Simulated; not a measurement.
Results of a calculation; reference values are marked as such.
Ionisation of neutral astatine, [Hg] 6p5, to At+, [Hg] 6p4, under several functionals. Dirac Kohn-Sham, spin-unpolarised, spherical densities, finite nucleus; open shells fill j = l - 1/2 first; a radial shooting solver on a logarithmic mesh with Libxc functionals.

| functional | E(At) (hartree) | Exc (hartree) | IE (eV) | -e(HOMO) (eV) | <r> HOMO (bohr) | IE error (eV) |
|---|---|---|---|---|---|---|
| OLYP | -22927.3117 | -423.5767 | 9.275 | 5.580 | 2.764 | -0.043 |
| HCTH/407 | -22932.0971 | -428.5283 | 9.578 | 5.881 | 2.766 | +0.260 |
| BP86 | -22922.0517 | -418.0991 | 9.591 | 5.898 | 2.763 | +0.274 |
| revPBE | -22920.0030 | -416.0331 | 9.405 | 5.722 | 2.767 | +0.088 |

NIST Atomic Spectra Database: 9.318 eV (measured). Closest: OLYP. The Delta-SCF values span 0.32 eV, the total energies 12.09 hartree. The highest occupied level is 6p3/2. Spin polarisation and multiplet splitting are left out, so open shells lie too high by an amount that depends on their filling.

Beside tabulated values, note that spin-unpolarised runs miss the spin-polarisation part of the exchange energy of open shells.

Cost: 8 timed runs behind this took 0.12 to 0.15 s of wall time each (median 0.13 s), on one thread (processor not recorded).
